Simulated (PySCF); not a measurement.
**NMR parameters of Cu(acnac)(CO)**

Cu(acnac)(CO), C6H8CuNO2, point group C1.

Geometry (Å), atoms numbered from 1 in this order:
```xyz
18

Cu   -0.949   -2.024    0.009
O     0.939   -1.531   -0.006
C     1.346   -0.332   -0.006
C     2.844   -0.164   -0.018
C     0.537    0.816    0.005
C    -0.874    0.842    0.015
C    -1.551    2.189    0.018
N    -1.639   -0.232    0.019
H     3.162    0.886   -0.021
H     3.268   -0.671    0.862
H     3.255   -0.673   -0.904
H     1.045    1.780    0.003
H    -0.832    3.017    0.042
H    -2.214    2.279    0.893
H    -2.176    2.300   -0.883
H    -2.628    0.001    0.025
C    -1.584   -3.705    0.012
O    -2.005   -4.760    0.012
```

GIAO calculations in PySCF 2.14 on the PBE0-D3(BJ)/def2-SVP structure: isolated species, non-relativistic, equivalent atoms averaged; basis pcSseg-1 (pcSseg-2 on Cu).

**Question.** Give the isotropic shieldings (ppm) with B3LYP, PBE, PBE0.

**Answer.** 
```csv
atoms,environment,B3LYP,PBE,PBE0
Cu1,"Cu bonded to C, N, O",238,20,280
O18,oxygen bonded to C,-65.2,-60.9,-62.2
O2,"oxygen bonded to C, Cu",-38.9,-51.4,-30.0
N8,"nitrogen bonded to C, Cu, H",64.4,62.6,71.8
C3,"carbon bonded to 2 C, O",-13.4,-5.3,-7.2
C17,"carbon bonded to Cu, O",-9.1,-5.2,-3.8
C6,"carbon bonded to 2 C, N",4.3,14.0,10.6
C5,"carbon bonded to 2 C, H",80.5,80.9,85.8
C4,"carbon bonded to C, 3 H",149.9,151.0,155.2
C7,"carbon bonded to C, 3 H",151.1,152.0,156.5
H16,"hydrogen on a nitrogen bonded to C, Cu",25.15,24.61,25.07
H12,hydrogen on a carbon bonded to 2 C,26.55,26.20,26.36
H9/H10/H11,hydrogen on a carbon bonded to C,29.44,29.23,29.32
H13/H14/H15,hydrogen on a carbon bonded to C,29.58,29.38,29.45
HOMO–LUMO gap (eV),–,4.22,2.84,4.63
```

**Question.** And the chemical shifts, against references computed in the same way?

**Answer.** 
```tsv
atoms	nucleus, reference	B3LYP	PBE	PBE0
O18	¹⁷O, H2O	399.3	395.5	396.8
O2	¹⁷O, H2O	372.9	386.1	364.5
N8	¹⁵N, NH3	199.2	202.4	193.9
C3	¹³C, TMS	192.7	185.3	191.6
C17	¹³C, TMS	188.3	185.2	188.2
C6	¹³C, TMS	174.9	166.1	173.8
C5	¹³C, TMS	98.8	99.2	98.6
C4	¹³C, TMS	29.3	29.0	29.2
C7	¹³C, TMS	28.1	28.0	27.9
H16	¹H, TMS	6.23	6.59	6.20
H12	¹H, TMS	4.83	5.00	4.91
H9/H10/H11	¹H, TMS	1.94	1.97	1.95
H13/H14/H15	¹H, TMS	1.81	1.82	1.82
```

**Question.** Which part of the shielding of Cu1 depends on the functional?

**Answer.** Diamagnetic: B3LYP 2409, PBE 2408, PBE0 2409 ppm; paramagnetic: B3LYP -2170, PBE -2388, PBE0 -2129 ppm. The diamagnetic part, set mainly by inner electrons, hardly moves; the paramagnetic part goes with low-lying magnetically allowed excitations and carries the spread.

**Question.** What couplings does PBE/pcJ-1 (pcSseg-1 on Cu) (without the spin–dipole term) give?

**Answer.** ¹J(C5,H12) = 152.9, ¹J(C4,H9) = 121.8, ¹J(C7,H13) = 121.6, ¹J(N8,H16) = -64.8, ²J(H13,H14) = -13.8, ²J(H9,H10) = -13.5, ²J(C3,H12) = 4.9, ²J(C3,H9) = -4.2, ²J(C6,H16) = -3.9, ²J(C6,H13) = -3.9, ²J(C6,H12) = 3.7, ³J(C5,H16) = 9.2, ³J(C7,H16) = 8.1, ³J(C7,H12) = 4.8 Hz (averaged over equivalent pairs; isotopes ¹³C, ¹H, ¹⁵N).

Unscaled 17O shifts of doubly bonded oxygen tend to come out too high, by tens of ppm or more. Experimental scales use liquid or dissolved standards, which lie at an offset from isolated NH3 (liquid NH3: subtract about 20 ppm) and H2O (liquid H2O: subtract about 36 ppm). Unscaled 15N shifts of sp2 nitrogen come out 20 to 40 ppm too high even then.

Wall times with 18 atoms in the input: B3LYP/pcSseg-1 Cu:pcSseg-2 NMR shielding, 93 s; PBE0/pcSseg-1 Cu:pcSseg-2 NMR shielding, 2 min; PBE/pcJ-1 Cu:pcSseg-1 indirect spin-spin coupling, 2.5 min; PBE/pcSseg-1 Cu:pcSseg-2 NMR shielding, 2.6 min. They ran on 2 threads of Intel Xeon Platinum 8175M. The times give a sense of scale, and aren't a controlled comparison. The hosts were shared with other jobs, which can slow a run.
